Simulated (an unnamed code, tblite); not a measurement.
Two members of one family ([Fe(III)(NCMe)6-n(Br)n]) that differ in charge, which shifts all levels, computed with the unnamed code in the gas phase. HOMO and LUMO are taken over both spins. Names give formal oxidation states. The structures are stationary points that may keep the symmetry of their start. Remarks come from the PBE and PBE0 runs and from stability tests at other levels; not every state was tested.

First: mer-FeBr3(NCMe)3 (doublet, charge 0, PBE-D4/def2-SVP geometry).

```csv
atom,x (Å),y (Å),z (Å)
Fe1,-0.3427,-0.3802,-0.6736
Br2,-2.3172,-0.5262,0.7284
Br3,1.8132,-0.0360,-1.7258
Br4,-1.3322,-1.4508,-2.5488
N5,0.4581,0.4925,0.8592
C6,0.9312,1.0168,1.7870
C7,1.5092,1.6666,2.9473
H8,0.7768,1.6880,3.7802
H9,1.7979,2.7085,2.7030
H10,2.4141,1.1215,3.2848
N11,0.2035,-2.0573,-0.0881
C12,0.5131,-3.1380,0.2215
C13,0.8734,-4.5021,0.5611
H14,0.4696,-5.1969,-0.2055
H15,0.4513,-4.7850,1.5455
H16,1.9754,-4.6191,0.5924
N17,-0.9443,1.2378,-1.3634
C18,-1.3480,2.2160,-1.8536
C19,-1.8698,3.4028,-2.5045
H20,-2.4235,3.1131,-3.4206
H21,-1.0440,4.0833,-2.7945
H22,-2.5652,3.9447,-1.8321
```

```csv
level,HOMO (eV),LUMO (eV),gap (eV)
PBE-D4/def2-SVP,-4.26,-3.78,0.48
PBE-D4/def2-TZVP,-4.55,-4.08,0.47
r2SCAN-D4/def2-TZVP,-4.92,-3.74,1.18
B3LYP-D4/6-31G,-5.60,-2.60,3.00
PBE0-D4/def2-SVP,-5.60,-2.30,3.30
```

Metal–donor distances: 3 × Br 2.38 to 2.43 Å, 3 × N 1.86 to 1.94 Å. The relaxed quartet lies at 0.17 eV (PBE0-D4/def2-TZVP) to 0.63 eV (PBE-D4/def2-TZVP) from the doublet.

Second: cis-[FeBr2(NCMe)4]+ (sextet, charge 1, PBE-D4/def2-SVP geometry).

Cartesian coordinates in Å:
```
Fe -1.165 -0.195 0.108
Br -2.325 -1.143 1.944
N 0.294 0.634 -1.368
C 0.863 1.103 -2.273
C 1.541 1.689 -3.413
H 0.797 1.976 -4.184
H 2.251 0.962 -3.854
H 2.104 2.593 -3.103
Br -2.879 0.272 -1.460
N 0.724 -0.463 1.271
C 1.568 -0.694 2.043
C 2.595 -0.994 3.023
H 2.141 -1.498 3.901
H 3.087 -0.062 3.361
H 3.362 -1.663 2.584
N -0.715 -2.103 -0.757
C -0.723 -3.181 -1.201
C -0.766 -4.524 -1.747
H -1.375 -4.534 -2.673
H -1.225 -5.214 -1.011
H 0.257 -4.878 -1.985
N -1.207 1.781 0.936
C -1.481 2.812 1.408
C -1.855 4.082 1.997
H -2.357 3.912 2.971
H -2.555 4.617 1.324
H -0.958 4.713 2.159
```

Q: Estimate how these quantities change from the first to the second (second minus first).

A: 
| level | Δ HOMO (eV) | Δ LUMO (eV) | Δ gap (eV) |
| --- | --- | --- | --- |
| PBE-D4/def2-SVP | -4.01 | -3.65 | 0.36 |
| PBE-D4/def2-TZVP | -3.85 | -3.49 | 0.36 |
| r2SCAN-D4/def2-TZVP | -3.89 | -3.66 | 0.24 |
| B3LYP-D4/6-31G | -3.75 | -4.02 | -0.27 |
| PBE0-D4/def2-SVP | -3.84 | -4.02 | -0.18 |

Metal–donor distances: 2 × Br 2.37 Å, 4 × N 2.14 to 2.24 Å. The relaxed doublet lies at -0.28 eV (PBE-D4/def2-TZVP) to 0.86 eV (PBE0-D4/def2-TZVP) from the sextet, so the order hangs on the level. The relaxed quartet lies at 0.28 eV (BLYP-D4/def2-TZVP) to 0.78 eV (PBE0-D4/def2-TZVP) from the sextet. Remarks: doublet lower at PBE, spin-contaminated (⟨S²⟩ up to 3.96) (quartet).

Timing: 54 timed runs behind this (inputs of 22 to 27 atoms), on 1 to 8 threads of AMD EPYC 7R13 or Intel Xeon 6975P-C, plus one NVIDIA H100 GPU for 21 of the runs. For example: PBE-D4/def2-SVP single point in the unnamed code (2 runs, 22 to 27 atoms), 4.4 to 4.5 s each on 2 to 8 threads, plus one NVIDIA H100 GPU for one of the runs; B3LYP-D4/def2-TZVP single point in the unnamed code (2 runs, 22 atoms), 8.5 to 9.5 s each on one NVIDIA H100 GPU, with 2 threads; BLYP-D4/def2-TZVP single point in the unnamed code (3 runs, 27 atoms), 12 to 16 s each on 8 threads; PBE0-D4/def2-TZVP single point in the unnamed code (7 runs, 22 to 27 atoms), 7.5 s to 1.7 min each on 2 to 8 threads, plus one NVIDIA H100 GPU for 3 of the runs. The times give a sense of scale, and aren't a controlled comparison. The hosts and some GPUs were shared, so the times are rough. The unnamed code was a development build.
